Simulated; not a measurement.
The numbers below are computed, except where a source is named.
Species: Pa88+. Configuration: [He] 2s1 (the NIST ground configuration). Code: a radial shooting solver on a logarithmic mesh with Libxc functionals. Model: scalar-relativistic Kohn-Sham, PBEsol, spin-polarised, spherical densities, point nucleus; open shells are filled with parallel spins first (spin-orbit coupling, left out, can overturn this in heavy ions).

Normalised radial functions P(r) = r R(r), r in bohr:

r          1s up    2s up    3s up
0.001759  4.2374   1.6648   0.8928
0.001952  4.5005   1.7598   0.9429
0.002165  4.7708   1.8554   0.9930
0.002422  5.0679   1.9576   1.0462
0.002688  5.3473   2.0503   1.0941
0.002982  5.6272   2.1391   1.1395
0.003309  5.9044   2.2221   1.1811
0.003672  6.1753   2.2966   1.2177
0.004107  6.4548   2.3643   1.2495
0.004557  6.6977   2.4121   1.2700
0.005056  6.9188   2.4414   1.2797
0.00561   7.1119   2.4483   1.2762
0.006225  7.2704   2.4282   1.2570
0.006963  7.3944   2.3710   1.2156
0.007726  7.4585   2.2794   1.1549
0.008573  7.4667   2.1457   1.0700
0.009513  7.4124   1.9650   0.9583
0.01056   7.2904   1.7332   0.8176
0.01181   7.0790   1.4224   0.6320
0.0131    6.8063   1.0749   0.4274
0.01454   6.4610   0.6705   0.1926
0.01613   6.0468   0.2119  -0.0696
0.0179    5.5707  -0.2956  -0.3542
0.01986   5.0432  -0.8429  -0.6536
0.02221   4.4335  -1.4618  -0.9801
0.02465   3.8463  -2.0456  -1.2720
0.02735   3.2577  -2.6162  -1.5353
0.03035   2.6866  -3.1494  -1.7495
0.03367   2.1510  -3.6185  -1.8926
0.03766   1.6319  -4.0216  -1.9413
0.04179   1.2156  -4.2752  -1.8668
0.04637   0.8694  -4.3930  -1.6609
0.05145   0.5943  -4.3641  -1.3162
0.05709   0.3864  -4.1883  -0.8369
0.06386   0.2283  -3.8486  -0.1915
0.07085   0.1313  -3.4192   0.4910
0.07862   0.0705  -2.9155   1.2030
0.08724   0.0350  -2.3780   1.8840
0.0968    0.0160  -1.8482   2.4693
0.1083    0.0062  -1.3280   2.9247
0.1201    0.0023  -0.9198   3.1390
0.1333    0.0008  -0.5975   3.1342
0.1479    0.0002  -0.3616   2.9232
0.1641    0.0001  -0.2024   2.5482
0.1821    0.0000  -0.1040   2.0726
0.2037    0.0000  -0.0456   1.5295
0.226     0.0000  -0.0190   1.0640
0.2508    0.0000  -0.0070   0.6806
0.2783    0.0000  -0.0023   0.3974
0.3088    0.0000  -0.0006   0.2101
0.3454    0.0000  -0.0001   0.0935
0.3832    0.0000  0.0000   0.0389
0.4252    0.0000  0.0000   0.0142

1s up: eigenvalue -125718 eV, 0 radial nodes, <r> = 0.0138 bohr, 90 % of the charge inside 0.0255 bohr. 2s up: eigenvalue -31914 eV, 1 radial node at r = 0.0169 bohr, <r> = 0.0560 bohr, 90 % of the charge inside 0.0871 bohr. 3s up (empty): eigenvalue -13578.0 eV, 2 radial nodes at r = 0.0157, 0.0658 bohr, <r> = 0.132 bohr, 90 % of the charge inside 0.192 bohr.

Time and hardware: the run behind this took 0.06 s of wall time on one thread of Arm Neoverse V2. The host was shared with other jobs.
